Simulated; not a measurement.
Po XIV, 71 electrons, occupied as [Xe] 4f14 5d3. All-electron calculation, non-relativistic Kohn-Sham, PW91, spin-polarised, spherical densities, point nucleus; open shells are filled with parallel spins first (spin-orbit coupling, left out, can overturn this in heavy ions); relativity is left out, which matters for an element this heavy. Program: a radial shooting solver on a logarithmic mesh with Libxc functionals. Some entries of the table are withheld. Estimate them.

orbital  occ.  eigenvalue (eV)  <1/r> (bohr^-1)
1s up       1        -83324.68            83.45
1s down     1        -83324.67            83.45
2s up       1        -14326.65            19.70
2s down     1        -14326.06            19.70
2p up       3        -13819.94            19.74
2p down     3        -13819.48            19.74
3s up       1        -3636.362            7.685
3s down     1        -3636.104            7.686
3p up       3        -3393.819            7.645
3p down     3        -3393.563            7.645
3d up       5        -2941.136            7.585
3d down     5        -2940.735            7.585
4s up       1        -1010.025            3.412
4s down     1        -1009.577            3.412
4p up       3        -902.2807            3.330
4p down     3        -901.7936            3.330
4d up       5        -702.8779            3.163
4d down     5        -702.2838            3.164
4f up       7        -430.9026            2.880
4f down     7        -430.2168            2.883
5s up       1        -358.0481            1.561
5s down     1        -354.5011            1.566
5p up       3        -318.1058            1.482
5p down     3        -314.4520            1.486
5d up       3              (1)            1.318
5d down     0              (2)            1.318
6s up       0        -177.9935           0.8408
6s down     0        -176.0797           0.8377
6p up       0        -161.9475              (3)
6p down     0        -160.0946              (4)

Answer. 
(1) 5d up eigenvalue (eV): -248.6644
(2) 5d down eigenvalue (eV): -244.9397
(3) 6p up <1/r> (bohr^-1): 0.7970
(4) 6p down <1/r> (bohr^-1): 0.7963

The run behind this took 0.2 s of wall time on one thread (processor not recorded).
